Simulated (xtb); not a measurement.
xtb input:

```bash
xtb mol.xyz --gfn 1 --sp --chrg -1 --uhf 0
```
mol.xyz:
```
9

C     -1.80766745    -0.12541184     0.05783242
C     -0.64325662    -1.09471643     0.03534137
C      0.66971766    -0.81910144    -0.00925837
C      1.11178125     0.50812232    -0.04162774
N      1.62036726     1.56467281    -0.07225544
H     -1.45419284     0.90727546     0.03235136
H     -2.48054554    -0.27739282    -0.79844251
H     -2.42606234    -0.25270018     0.95808535
H     -0.96521916    -2.14324777     0.06006774
```

Question: Predict the final energy.

Answer: -13.91995 Eh (GFN1-xTB).
